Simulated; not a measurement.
Results of a calculation; reference values are marked as such.
The californium ion Cf5+, configuration [Rn] 5f(5/2: 6, 7/2: 0) 7s1 (not the ground configuration). Code: a radial shooting solver on a logarithmic mesh with Libxc functionals. Model: Dirac Kohn-Sham, PBE, spin-unpolarised, spherical densities, finite nucleus; Fermi nuclear charge, rms radius 5.84 fm (estimated from 0.836 A^(1/3) + 0.57 fm).

Spin-orbit splittings of the eigenvalues, e(l+1/2) - e(l-1/2), with zeta = 2 splitting/(2l+1) and mean radii in bohr:

shell  occ.  splitting (eV)  zeta (eV)  <r> j=l-1/2  <r> j=l+1/2
2p        6            5265       3510      0.04100      0.05209
3p        6            1233      822.1       0.1250       0.1448
3d       10           240.6      96.23       0.1244       0.1301
4p        6           331.8      221.2       0.2858       0.3239
4d       10           59.56      23.82       0.3182       0.3292
4f       14           16.33      4.666       0.3130       0.3183
5p        6           84.88      56.59       0.6075       0.6862
5d       10               ?          ?       0.7498       0.7758
5f        6           2.054     0.5868        1.012        1.032
6p        6           16.72      11.15        1.347        1.535

Estimate the 5d splitting.

Answer. 12.84 eV (zeta = 5.134 eV).

Run time: the run behind this took 0.26 s (wall time) on one thread (processor not recorded).
